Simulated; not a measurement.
The numbers below are computed, except where a source is named.
Species: the polonium ion Po2+. Configuration: [Hg] 6p(up 1.5, down 0.5) (fractional occupations, a model configuration). Level of theory: non-relativistic Kohn-Sham, LDA (Slater exchange, Perdew-Wang correlation), spin-polarised, spherical densities, point nucleus; relativity is left out, which matters for an element this heavy (a radial shooting solver on a logarithmic mesh with Libxc functionals).

Normalised radial functions P(r) = r R(r), r in bohr:

r	5d down	6p down
0.001712	0.0000	0.0013
0.00232	0.0001	0.0023
0.003145	0.0002	0.0041
0.004262	0.0004	0.0072
0.00573	0.0010	0.0123
0.007765	0.0024	0.0207
0.01052	0.0055	0.0337
0.01426	0.0124	0.0524
0.01918	0.0263	0.0758
0.02599	0.0543	0.1008
0.03522	0.1051	0.1156
0.04774	0.1857	0.1008
0.06469	0.2893	0.0378
0.08698	0.3721	-0.0646
0.1179	0.3526	-0.1540
0.1598	0.1368	-0.1296
0.2165	-0.2455	0.0435
0.2911	-0.5375	0.2168
0.3945	-0.4299	0.1679
0.5347	0.1379	-0.1284
0.7246	0.7905	-0.3589
0.9821	1.0656	-0.2120
1.32	0.8793	0.2282
1.789	0.4899	0.6337
2.425	0.1830	0.7202
3.287	0.0424	0.5044
4.419	0.0056	0.2245
5.989	0.0003	0.0552
8.117	0.0000	0.0065

5d down: eigenvalue -55.539 eV, 2 radial nodes at r = 0.180, 0.503 bohr, <r> = 1.15 bohr, 90 % of the charge inside 1.71 bohr. 6p down: eigenvalue -20.894 eV, 4 radial nodes at r = 0.0728, 0.203, 0.476, 1.15 bohr, <r> = 2.54 bohr, 90 % of the charge inside 3.67 bohr.

Timing: the calculation behind this took 0.51 s of wall time on one thread (processor not recorded).
